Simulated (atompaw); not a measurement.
# Building the PAW (atompaw) potential for Zr (LDA (PW92), scalar-relativistic).

atompaw 4.2.0.5 was run on this input:

```
Zr 40
LDA-PW scalarrelativistic loggrid 1500 logderivrange -6 5 276
5 5 4 0 0 0
5 1 0
4 2 2
0 0 0
c
c
c
v
v
c
c
v
v
c
v
2
2.55 2.05 1.90 1.70
n
n
y
0.9
n
custom polynom2 7 10 vanderbiltortho gaussian
bessel
2.00
1.90
2.10
1.95
2.55
2.55
PWSCFOUT
UPFDX 0.0125d0 UPFXMIN -7.d0 UPFZMESH 40.d0
END
```

Command:

```bash
atompaw < Zr.input > Zr.log
```

The program printed (summary file):

```
[... start of the log left out ...]
   Valence                  :     -298.68645796176520

 PAW parameters:
       lmax =            2
         rc =    2.5620173390598304
        irc =         1098
   rc_shape =    2.0507634873210256
    rc_vloc =    1.9150124941072473
    rc_core =    1.7133148391753774
   Vloc: truncated form - Vps(r)=A.sin(qr)/r for r<rc
   Projector type: improved polynomial pseudization + Vanderbilt ortho.
   Gaussian compensation charge shape with gausstol =   1.0000E-04

 Number of basis functions     6
 No.   n  nodes  l      Energy         Cp coeff         Occ
  1    4    3    0   -0.4007005E+01  0.3326951E+02  0.2000000E+01
  2    5    4    0   -0.3372866E+00 -0.1614175E+04  0.2000000E+01
  3    4    2    1   -0.2389094E+01 -0.4040634E+02  0.6000000E+01
  4    5    3    1   -0.1136911E+00 -0.1041987E+04  0.0000000E+00
  5    4    1    2   -0.2745055E+00 -0.4815329E+01  0.2000000E+01
  6  999    2    2    0.9000000E+00 -0.9691154E+00  0.0000000E+00

 Eigenvalues of overlap operator (in the basis of projectors):
    1       -1.12085191E+05
    2        9.49832434E-01
    3        1.62888125E+00
    4        2.09886751E+00
    5        2.63652409E+02
    6        4.60749495E+02

The overlap operator has at least one negative eigenvalue!
It might be not positive definite...
Program is stopping.
This probably means that your projectors are too similar
or that your PAW basis is incomplete.
Advice: try to change your input parameters (f.i. : reference energies).
```

The run stopped because the overlap operator built from these waves and projectors is not positive definite.

The run took about 7.3 s on one core of a shared server CPU.
